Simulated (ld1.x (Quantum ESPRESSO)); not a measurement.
**Which change was made? (Bk, TM)**

ld1.x (Quantum ESPRESSO) 7.5 input, shortened:

```
&input
   title='Bk', zed=97., rel=1, dft='PBE', iswitch=3,
   config='[Rn] 5f9 6d0 7s2 7p0'
 /
 &inputp
   pseudotype=2, tm=.true., lloc=3,
   nlcc=.true., new_core_ps=.true., rcore=0.70
 /
4
7S  1  0   2.00   0.00  2.65  2.65  0.0
7P  2  1   0.00   0.00  3.10  3.10  0.0
6D  3  2   0.00   0.00  4.20  4.20  0.0
5F  4  3   9.00   0.00  1.35  1.35  0.0
 &test
   configts(1)='5f9 6d0 7s2 7p0'
 /
```

Cutoffs, loose and tight: the cutoffs (Ry, on a coarse ladder) from which the occupation-weighted sum of valence levels, in a spherical-Bessel basis at the reference potential, stays within 10 and 1 mRy of its value at 400 Ry. They do not see the model core or the augmentation charge, which bear on the density cutoff. Test errors are all-electron minus pseudo excitation energies from the reference, over the configurations 5f9 6d0 7s1 7p0; 5f9 6d0 7s0 7p0; 5f8 6d0 7s0 7p0; 5f9 6d0 7s0 7p1; 5f9 6d0.5 7s1.5 7p0; 5f9 6d0 7s1 7p1; 5f9 6d1 7s0 7p0; variants that change the core or the reference have their own tests. The largest error is taken over the tests solved by every variant that gives reliable tests at all, those not shown here included: 5f8 6d0 7s0 7p0; 5f9 6d0 7s0 7p0; 5f9 6d0 7s0 7p1; 5f9 6d0 7s1 7p0; 5f9 6d0 7s1 7p1.

The base gives: outcome: generated; cutoff, loose: 140 Ry; cutoff, tight: 160 Ry; bound ghosts: s, p, d; largest test error (meV): -898.

On the changes marked as counting shells twice: ld1.x takes every shell without a wave as core, so the model core holds the marked electrons as well and exchange and correlation see them twice. This cancels in the reference configuration, but the file is broken for other ones, and its errors say nothing about a proper core correction.

Problem. After one change the result is: outcome: generated, misses its reference levels by 0.17 eV; cutoff, loose: 120 Ry; cutoff, tight: 180 Ry; bound ghosts: none; largest test error (meV): -1556 over the solved tests; 2 of 7 tests not solved or not reliable. Which change was it?
A. wave 5f (bound): rc 1.35 bohr becomes 5f (bound): rc 1.54 bohr
B. all radii but the core radius scaled by about 1.26 (s 3.32, p 3.90, d 5.28, f 1.70 bohr)
C. core [Xe] 4f14 5d10, valence charge 19; reference 5f9 6s2 6p6 6d0 7s2 7p0; waves now 6p (bound): rc 1.65 bohr; 6d (bound): rc 4.00 bohr; 5f (bound): rc 1.55 bohr; 6s (bound): rc 1.65 bohr; local potential the s channel; core correction a·sin(br)/r model core, default radius (core density twice the valence density) (7s counted twice)

Solution. C. The others give: all radii but the core radius scaled by about 1.26 (s 3.32, p 3.90, d 5.28, f 1.70 bohr) → outcome: generated; cutoff, loose: 110 Ry; cutoff, tight: 160 Ry; bound ghosts: s, p; largest test error (meV): -851 | wave 5f (bound): rc 1.35 bohr becomes 5f (bound): rc 1.54 bohr → outcome: generated; cutoff, loose: 120 Ry; cutoff, tight: 160 Ry; bound ghosts: s, p, d; largest test error (meV): -903.

Time and hardware: 4 timed runs behind this took 2.6 to 6.3 s of wall time each, on one thread (processor not recorded).
